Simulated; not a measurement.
The rhenium ion Re30+, configuration [Ar] 3d10 4s1 4p6 4d9 5p1 (not the ground configuration). All-electron calculation, scalar-relativistic Kohn-Sham, PBEsol, spin-polarised, spherical densities, point nucleus; open shells are filled with parallel spins first (spin-orbit coupling, left out, can overturn this in heavy ions). Program: a radial shooting solver on a logarithmic mesh with Libxc functionals.

Radial electron density D(r) = 4 pi r^2 rho(r):

```
   r/bohr * D(r) (the largest magnitude, 139, reaches the edge; | marks zero)
0.0009887 |  *
 0.001124 |   *
 0.001277 |    *
 0.001452 |     *
 0.001663 |      *
  0.00189 |       *
 0.002148 |         *
 0.002442 |           *
 0.002797 |             *
 0.003179 |               *
 0.003613 |                  *
 0.004107 |                    *
 0.004705 |                        *
 0.005348 |                           *
 0.006078 |                              *
 0.006908 |                                 *
 0.007914 |                                   *
 0.008995 |                                     *
  0.01022 |                                       *
  0.01162 |                                        *
  0.01321 |                                        *
  0.01513 |                                       *
   0.0172 |                                     *
  0.01954 |                                    *
  0.02221 |                                   *
  0.02545 |                                    *
  0.02892 |                                     *
  0.03287 |                                        *
  0.03736 |                                            *
   0.0428 |                                                 *
  0.04865 |                                                     *
  0.05529 |                                                      *
  0.06284 |                                                     *
    0.072 |                                                 *
  0.08183 |                                             *
    0.093 |                                          *
   0.1057 |                                          *
   0.1211 |                                             *
   0.1376 |                                                *
   0.1564 |                                                *
   0.1778 |                                             *
   0.2021 |                                     *
   0.2315 |                           *
   0.2631 |                     *
   0.2991 |                  *
   0.3399 |                    *
   0.3894 |                     *
   0.4426 |                   *
    0.503 |              *
   0.5717 |         *
    0.655 |    *
   0.7444 |  *
   0.8461 |*
   0.9616 |*
    1.102 *
    1.252 *
    1.423 *
    1.617 *
    1.853 *
```

D(r) has 4 maxima, at r = 0.0122, 0.0557, 0.150, 0.386 bohr, and minima at 0.0233, 0.0999, 0.299 bohr, inside which lie 1.89, 11.10, 29.13 electrons.

Time and hardware: the calculation behind this took 0.22 s on one thread (processor not recorded).
